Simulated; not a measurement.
Reactions of CH₇BSSi, SMILES `CSB[SiH3]`.

Computed with an electronic-structure code on PBE0-D4/def2-TZVP structures; ΔE is electronic, products minus reactants. CCSD(T)/CBS adds triple-zeta CCSD(T) − MP2 to the extrapolated MP2 energy (def2 sets, frozen cores). This one scheme is used for every species, atoms too. DFT in def2-TZVPP. Open shells (•) are unrestricted, without spin–orbit coupling. Spin–orbit coupling would lower the free atoms: a little for B, C, S, Si. Elements past krypton have def2 core potentials. For Te outer-core shells are correlated without core-valence functions, so the limit isn't a true one: a few kJ/mol of doubt a bond, and 10 to 20 or more in all where bonds break to atoms. Each species was taken in one conformer, which may not be the lowest.

```tsv
reaction	CCSD(T)/CBS(def2) (kcal/mol)
`CSB[SiH3]` + `[SiH3]S` → `[SiH3]BS[SiH3]` + CH₃SH	3.9
`CSB[SiH3]` + H₂S → `CSBS` + SiH₄	-19.2
`CSB[SiH3]` + `BF` → `FBB[SiH3]` + CH₃SH	31.6
`CSB[SiH3]` → B• + C• + 7 H• + S• + Si•	877.1
`CSB[SiH3]` + HCl → `CSBCl` + SiH₄	?
`CSB[SiH3]` → `B[SiH](C)S`	?
`CSB[SiH3]` + `O=C[TeH]` → `O=C[Te][SiH3]` + `BSC`	-16.7
`CSB[SiH3]` → `BC[SiH2]S`	?
`CSB[SiH3]` → `[SiH3]CBS`	-16.7
`CSB[SiH3]` + `FC(F)(F)Cl` → `FC(F)(F)[SiH3]` + `CSBCl`	-31.4
```

Q: Fill in the missing values. (An estimate is asked.)

A: Computed: `CSB[SiH3]` + HCl → `CSBCl` + SiH₄: -21.2 kcal/mol; `CSB[SiH3]` → `B[SiH](C)S`: +2.0 kcal/mol; `CSB[SiH3]` → `BC[SiH2]S`: -7.9 kcal/mol.

Largest T1 diagnostic: 0.016, for `O=C[TeH]`.

Wall-clock times of runs on species here (2 to 11 atoms): PBE0-D4/def2-TZVPP single point (19 runs), 0.2 to 8.5 s each; PBE0-D4/def2-TZVP relaxation (19 runs), 0.6 s to 2.7 min each; PBE0-D4/def2-TZVP vibrational analysis (18 runs), 1.5 s to 5.8 min each; CCSD(T)/def2-TZVPP single point (19 runs), 0.25 s to 13 min each. They ran on 2 to 4 threads of various Arm Neoverse and Intel Xeon processors (where recorded). Some hosts were shared, so the times are rough. The program was a development build.
